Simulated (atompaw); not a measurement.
## Pseudopotential generation for Ag (Z = 47): PAW (atompaw), PBE, scalar-relativistic.

- Element: Ag
- Generator: atompaw 4.2.0.5
- Type: PAW
- Functional: PBE
- Relativity: scalar-relativistic
- Frozen core: [Kr]
- Valence charge: 11
- Reference configuration: 4d10 5s1 5p0
- Partial waves: 5s (bound): rc 2.20 bohr; 5s channel at 0.6 Ry: rc 2.20 bohr; 5p (bound, empty): rc 3.00 bohr; 5p channel at 3.3 Ry: rc 3.00 bohr; 4d (bound): rc 3.00 bohr; 4d channel at -0.15 Ry: rc 3.00 bohr
- Local potential: troulliermartins scheme with l = 3 at 0.5 Ry, radius 2.85 bohr
- Core correction: smooth core density matched at 1.95 bohr
- Augmentation charge: sinc compensation charge, radius 2.50 bohr; PAW radius 3.00 bohr; waves and projectors: custom rrkj gramschmidtortho

All-electron outer shells of the reference configuration (PBE, scalar-relativistic, ld1.x):

| shell | level (eV) | outermost node (bohr) | outermost maximum (bohr) |
| --- | --- | --- | --- |
| 4s | -95.05 | 0.44 | 0.82 |
| 4p | -58.57 | 0.44 | 0.87 |
| 4d | -7.44 | 0.43 | 1.04 |
| 5s | -4.40 | 1.11 | 2.49 |
| 5p | -0.74 | 1.25 | 3.86 |

Estimate the cutoffs (Ry, on a coarse ladder) from which the occupation-weighted sum of valence levels, in a spherical-Bessel basis at the reference potential, stays within 10 and 1 mRy of its value at 400 Ry.

10 Ry and 18 Ry.

Does the potential have ghost states?

Ghost state, extra bound levels that the all-electron valence spectrum of the same l lacks: s at -29.3 eV. A true bound ghost makes a file unfit for plane-wave use.

Is the overlap operator S = 1 + Σ q|β⟩⟨β| positive definite (Bessel basis up to 400 Ry)?

Barely: its lowest eigenvalue is 0.028 (d channel).

Which valence shell sets the plane-wave cutoff?

4d: its level needs 10 Ry to come within 1 mRy, against 8 Ry for 5s.

Time and hardware: the atompaw run behind this needed 10 s (wall time) on one thread (processor not recorded).
